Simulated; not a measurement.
Q: Numerical settings for the neptunium ion Np28+, [Kr] 4d10 4f14 5s2 5p3. Calculated with a radial shooting solver on a logarithmic mesh with Libxc functionals: Dirac Kohn-Sham, PBE, spin-unpolarised, spherical densities, finite nucleus; open shells fill j = l - 1/2 first; Fermi nuclear charge, rms radius 5.7436 fm. The defaults (mesh step 0.008 in ln r, mesh end at 40 bohr or more with all orbitals vanishing there, Anderson mixing 0.5 over 9 steps, a residual threshold with the energy settled to 1e-9 hartree or 1e-11 of itself, here a cap of 54 iterations) give E = -28532.149 hartree and 5p3/2 at -846.78 eV in 14 iterations. Run on one thread of a shared host, so times are rough (Arm Neoverse V1): 0.14 s of CPU time, 0.14 s wall, 14 iterations on 2189 mesh points. One setting is changed at a time: mesh step in ln r 0.02; mesh step in ln r 0.05; mesh step in ln r 0.08; residual threshold 0.1; residual threshold 1e-13; mixing 1; linear mixing, mixing 0.2; linear mixing, mixing 1; mixing history 3; iteration cap 3. Which runs fail to converge, and which converge to a wrong energy?

A: Not converged within the cap: mesh step in ln r 0.08; linear mixing, mixing 0.2; iteration cap 3. No run marked as converged misses the energy by more than 1 mhartree.
